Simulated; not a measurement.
Values are calculated unless marked as measured or tabulated.
Fm3+, configuration [Rn] 5f11.

Code: a radial shooting solver on a logarithmic mesh with Libxc functionals. Model: non-relativistic Kohn-Sham, PBE, spin-polarised, spherical densities, point nucleus; open shells are filled with parallel spins first (spin-orbit coupling, left out, can overturn this in heavy ions); relativity is left out, which matters for an element this heavy.

Energy parts (eV):
part                       energy
total                  -851331.65
kinetic                 851175.28
electron-nucleus      -2017631.00
Hartree                 328700.19
exchange-correlation    -13576.11

Orbitals (lengths in bohr, moments of r in powers of bohr; <r^-3> diverges for s and p1/2; r(90%) holds 90 % of the orbital's charge):
orbital  occ.  eigenvalue (eV)      <r>  <r^-3>  r(90%)       <r^4>
1s down     1        -119480.8  0.01511       -  0.0268   2.341e-07
1s up       1        -119480.8  0.01511       -  0.0268   2.341e-07
2s up       1        -21096.29  0.06305       -  0.0965  0.00003613
2s down     1        -21096.24  0.06305       -  0.0965  0.00003613
2p up       3        -20470.16  0.05311   36510  0.0855  0.00002228
2p down     3        -20470.13  0.05311   36510  0.0855  0.00002228
3s up       1        -5479.973   0.1560       -   0.227    0.001132
3s down     1        -5479.341   0.1560       -   0.227    0.001132
3p up       3        -5167.880   0.1476    8417   0.219   0.0009730
3p down     3        -5167.298   0.1476    8418   0.219   0.0009730
3d up       5        -4584.673   0.1274    1546   0.196   0.0006097
3d down     5        -4584.242   0.1274    1547   0.196   0.0006096
4s up       1        -1459.369   0.3278       -   0.465     0.02055
4s down     1        -1459.134   0.3278       -   0.465     0.02054
4p up       3        -1310.925   0.3259    2265   0.468     0.02075
4p down     3        -1310.674   0.3258    2266   0.468     0.02074
4d up       5        -1032.970   0.3191   386.8   0.469     0.02060
4d down     5        -1032.669   0.3191   386.8   0.469     0.02058
4f up       7        -644.3703   0.3004   104.4   0.459     0.01865
4f down     7        -643.8901   0.3003   104.4   0.459     0.01862
5s up       1        -340.3626   0.6617       -   0.930      0.3325
5s down     1        -338.4493   0.6611       -   0.930      0.3316
5p up       3        -279.7516   0.6846   578.7   0.970      0.3911
5p down     3        -277.7860   0.6840   580.4   0.970      0.3902
5d up       5        -171.9978   0.7452   84.47    1.08      0.5910
5d down     5        -169.9479   0.7448   84.71    1.08      0.5913
6s up       1         -66.7320    1.479       -    2.10       8.489
6s down     1         -65.6335    1.489       -    2.11       8.738
6p up       3         -49.5710    1.644   89.67    2.36       13.48
6p down     3         -48.7125    1.658   87.07    2.38       13.97
5f up       7         -44.1976   0.9845   13.50    1.53       2.518
5f down     4         -42.2627   0.9924   13.39    1.55       2.663
6d up       0         -24.9134    2.232   7.509    3.31       50.32
6d down     0         -24.5301    2.259   7.187    3.35       52.79
7s up       0         -20.7710    3.351       -    4.70       214.0
7s down     0         -20.6207    3.372       -    4.73       219.6

The highest occupied level is 5f down at -42.263 eV. Spin moment in Bohr magnetons: 3. The spin density at the nucleus is 0.018 e/bohr^3 (1s 0.002, 2s -0.274, 3s -0.565, 4s -0.068, 5s -1.726, 6s 2.648). For comparison, the ionisation energy in NIST's Atomic Spectra Database is 39.3 eV (semi-empirical). In exact Kohn-Sham theory the highest level is minus the ionisation energy, but local and semilocal functionals leave it too shallow, through self-interaction and a potential that decays too fast; potentials with the right tail come closer. The electron density at the nucleus is 7.238e+05 e/bohr^3. Virial ratio -V/T = 2.00018. Summed over all electrons, <r^2> = 50.46 bohr^2, which gives a Langevin (diamagnetic) susceptibility term of -40 x 10^-6 cm^3/mol. The density falls to 0.001 e/bohr^3 at r = 3.38 bohr.

Timing: the run behind this took 0.27 s of wall time on one thread (processor not recorded).
